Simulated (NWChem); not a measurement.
C₂H₆O₂Si; SMILES O=CCO[SiH3]

```xyz
11

O     -0.7619     2.3931     0.0000
C      0.3715     2.0106     0.0000
C      0.8000     0.5647     0.0000
O     -0.2853    -0.2924     0.0000
Si    -0.1959    -1.9581     0.0000
H      1.2407     2.7239     0.0000
H      1.4600     0.4282     0.8848
H      1.4600     0.4282    -0.8848
H     -1.5958    -2.4541     0.0000
H      0.5337    -2.4427     1.2138
H      0.5337    -2.4427    -1.2138
```
Atoms are numbered in this order, from 1.

The geometry was optimised at PBE0/def2-SVP.

Question: Give the principal values of the shielding tensors (ppm) of O1, C2, C3, O4, Si5 from Hartree-Fock/6-31G* (spherical d), GIAO (NWChem), with their diamagnetic and paramagnetic parts as GIAO splits them.

Answer: 
| atom | σ11 | σ22 | σ33 | isotropic | diamagnetic | paramagnetic |
|---|---|---|---|---|---|---|
| O1 | -880.0 | -441.4 | 424.8 | -298.9 | 398.9 | -697.8 |
| C2 | -87.5 | 22.0 | 115.2 | 16.6 | 248.3 | -231.7 |
| C3 | 108.9 | 124.2 | 175.4 | 136.2 | 245.6 | -109.5 |
| O4 | 318.6 | 368.3 | 371.7 | 352.9 | 395.8 | -43.0 |
| Si5 | 436.0 | 446.5 | 527.6 | 470.0 | 878.5 | -408.5 |
